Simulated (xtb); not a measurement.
CH₃Li, triplet, at a GFN2-xTB geometry (such geometries of metal compounds can be far from the true shape) (a higher spin typed on purpose: for a closed-shell molecule this is an excited state).

xtb was given this input:
```
$ xtb mol.xyz --gfn 2 --uhf 2 --vipea --json

# file mol.xyz
5

Li    -1.23887728    -0.72065170    -1.08817184
C      0.39245825     0.22741334     0.34480302
H      0.73948266    -0.69510978     0.75974111
H     -0.31757013     0.81213558     0.89022386
H      0.93996981     0.68044928    -0.45426758
```

Question: What does this run give for the vertical ionisation energy (with the method's empirical shift), vertical electron affinity (with the method's empirical shift)?

Answer: 
```
Item                                                              Value
--------------------------------------------------------------  -------
vertical ionisation energy (with the method's empirical shift)  3.74 eV
vertical electron affinity (with the method's empirical shift)  0.07 eV
```
